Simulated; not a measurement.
The numbers below are computed, except where a source is named.
Q: Valence configurations of the astatine ion At3+. Level of theory: scalar-relativistic Kohn-Sham, LDA (Slater exchange, Perdew-Wang correlation), spin-polarised, spherical densities, finite nucleus; open shells are filled with parallel spins first (spin-orbit coupling, left out, can overturn this in heavy ions); Fermi nuclear charge, rms radius 5.5391 fm (a radial shooting solver on a logarithmic mesh with Libxc functionals). Order these by energy: [Xe] 4f12.5 5d10 6s2 6p3.5; [Xe] 4f13.5 5d10 6s1 6p3.5; [Xe] 4f13.5 5d9.5 6s2 6p3; [Xe] 4f13 5d10 6s2 6p3; [Xe] 4f14 5d8 6s2 6p4; [Hg] 6p2; [Xe] 4f14 5d10 6s1 6p3; [Xe] 4f13.5 5d9 6s2 6p3.5; [Xe] 4f14 5d9 6s2 6p3; [Xe] 4f12 5d10 6s2 6p4.

A: From the lowest, in eV above it: [Hg] 6p2 0.000; [Xe] 4f14 5d10 6s1 6p3 13.008; [Xe] 4f14 5d9 6s2 6p3 37.571; [Xe] 4f14 5d8 6s2 6p4 80.141; [Xe] 4f13.5 5d10 6s1 6p3.5 113.02; [Xe] 4f13.5 5d9.5 6s2 6p3 118.10; [Xe] 4f13.5 5d9 6s2 6p3.5 139.62; [Xe] 4f13 5d10 6s2 6p3 201.62; [Xe] 4f12.5 5d10 6s2 6p3.5 310.83; [Xe] 4f12 5d10 6s2 6p4 424.98. NIST lists [Hg] 6p2 as the ground configuration; this level of theory agrees among the configurations tried. The energies are those of spherical high-spin densities, not of single terms.

Run times: 10 timed runs behind this needed 0.23 to 0.25 s of wall time each (median 0.23 s), on one thread (processor not recorded).
